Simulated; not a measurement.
Hs3+, configuration [Rn] 5f14 6d4 7s1. Method: Dirac Kohn-Sham, OLYP, spin-unpolarised, spherical densities, finite nucleus; open shells are shared between the two j in proportion to 2j + 1; Fermi nuclear charge, rms radius 5.97 fm (estimated from 0.836 A^(1/3) + 0.57 fm); computed with a radial shooting solver on a logarithmic mesh with Libxc functionals. Some entries of the table are withheld. Estimate them.

orbital,occ.,eigenvalue (hartree),<r> (bohr),r(max) (bohr)
1s1/2,2,-6375.566,0.01052,0.005811
2s1/2,2,-1273.873,0.04319,0.03715
2p1/2,2,-1239.006,(1),0.02482
2p3/2,4,-914.5431,(2),0.03611
3s1/2,2,-338.4869,0.1139,0.1064
3p1/2,2,-321.6437,0.1056,0.09709
3p3/2,4,-243.8411,0.1282,0.1191
3d3/2,4,-217.4343,0.1095,0.09027
3d5/2,6,-203.5181,0.1157,0.09577
4s1/2,2,-95.28630,0.2446,0.2355
4p1/2,2,-87.15938,0.2404,(3)
4p3/2,4,-65.31149,0.2822,(4)
4d3/2,4,-52.61205,0.2740,0.2566
4d5/2,6,-48.94470,0.2854,0.2673
4f5/2,6,-32.22416,0.2652,0.2196
4f7/2,8,-31.16121,0.2706,0.2242
5s1/2,2,-24.48922,0.4879,0.4718
5p1/2,2,-20.93975,0.4976,0.4775
5p3/2,4,-14.87266,0.5820,0.5554
5d3/2,4,(5),0.6219,0.5780
5d5/2,6,(6),0.6484,0.6009
6s1/2,2,(7),(8),0.9548
6p1/2,2,-3.79801,1.106,1.011
5f5/2,6,-2.84054,0.7895,0.6635
5f7/2,8,-2.67401,0.8095,0.6772
6p3/2,4,-2.65129,1.339,1.210
6d3/2,1.6,-1.30407,1.742,1.482
7s1/2,1,-1.21469,2.388,2.162
6d5/2,2.4,-1.20976,1.840,1.562

Answer. 
(1) 2p1/2 <r> (bohr): 0.03387
(2) 2p3/2 <r> (bohr): 0.04654
(3) 4p1/2 r(max) (bohr): 0.2299
(4) 4p3/2 r(max) (bohr): 0.2705
(5) 5d3/2 eigenvalue (hartree): -9.69484
(6) 5d5/2 eigenvalue (hartree): -8.81835
(7) 6s1/2 eigenvalue (hartree): -4.99805
(8) 6s1/2 <r> (bohr): 1.025

The run behind this took 0.28 s (wall time) on one thread of Arm Neoverse N1. The host was shared, so the time is rough.
